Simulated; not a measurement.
The gradient vanishes at this geometry of [BH2]+.

```xyz
3

B      0.0000     0.0000     0.0001
H     -1.1783    -0.0452    -0.0074
H      1.1783     0.0451     0.0073
```
Charge +1, spin multiplicity 1.

**Question.** A frequency calculation with PBE0-D3(BJ)/def2-TZVP, restricted follows. What does it show?

**Answer.** Minimum. Modes (cm⁻¹): 992, 992, 2657, 2950. The finite-difference Hessian keeps the D3 coordination weights fixed.
